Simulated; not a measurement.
Reactions of CH7NSiZn (`N[CH]([SiH3])[ZnH]`).

Program: an electronic-structure code. Geometries: PBE0-D4/def2-TZVP. ΔE: electronic, gas phase. CCSD(T)/CBS adds triple-zeta CCSD(T) − MP2 to the extrapolated MP2 energy (def2 sets, frozen cores). This one scheme is used for every species. DFT in def2-TZVPP. Elements past krypton have def2 core potentials. For Sb outer-core shells are correlated without core-valence functions, which leaves a few kJ/mol of doubt a bond. Scalar relativity is left out up to krypton. Each species was taken in one conformer, which may not be the lowest.

```csv
reaction,PBE0-D4 (eV),B2PLYP (eV),MP2/CBS(def2) (eV)
`N[CH]([SiH3])[ZnH]` + `[OH][SbH2]` → `[SiH3][O][SbH2]` + `N[CH2][ZnH]`,-0.97,-1.13,-1.10
`N[CH]([SiH3])[ZnH]` + `B[SiH2]O` → `O[SiH2][BH][ZnH]` + `NC[SiH3]`,-0.29,-0.24,-0.18
`N[CH]([SiH3])[ZnH]` + `N[SiH2]S` → `[SiH3]N[SiH2]S` + `N[CH2][ZnH]`,-0.60,-0.68,-0.68
`N[CH]([SiH3])[ZnH]` + `[SiH3]P` → `[SiH3]P[SiH3]` + `N[CH2][ZnH]`,-0.39,-0.33,-0.37
`N[CH]([SiH3])[ZnH]` + `[SiH3]S` → `NC([SiH3])S[SiH3]` + `[ZnH2]`,0.05,0.13,0.12
`N[CH]([SiH3])[ZnH]` + `NB(F)F` → `FB(F)N[SiH3]` + `N[CH2][ZnH]`,-0.42,-0.53,-0.51
`N[CH]([SiH3])[ZnH]` + `BS` → `B[S][ZnH]` + `NC[SiH3]`,-1.26,-1.25,-1.29
`N[CH]([SiH3])[ZnH]` + CH₃NH₂ → `C[NH][ZnH]` + `NC[SiH3]`,-0.38,-0.47,-0.45
`N[CH]([SiH3])[ZnH]` + CH₃OH → `C[O][ZnH]` + `NC[SiH3]`,-0.64,-0.78,-0.71
`N[CH]([SiH3])[ZnH]` + NH₃ → `[NH2][ZnH]` + `NC[SiH3]`,-0.43,-0.53,-0.50
```

**Question.** Give the CCSD(T)/CBS values in the same order. (Estimate.)

**Answer.** The calculation gave: -1.08, -0.25, -0.66, -0.36, 0.12, -0.51, -1.28, -0.43, -0.72, -0.49 eV.

Largest T1 diagnostic: 0.017, for `B[S][ZnH]`.

Wall times of runs on species here (3 to 14 atoms): PBE0-D4/def2-TZVPP single point (24 runs), 0.46 to 5.5 s each on 2 to 4 threads, plus one NVIDIA H100 GPU for one of the runs; PBE0-D4/def2-TZVP vibrational analysis (20 runs), 7.5 s to 3 min each on 2 threads. They ran on various AMD EPYC, Arm Neoverse and Intel Xeon processors (where recorded). Some hosts and some GPUs were shared, and the program was a development build.
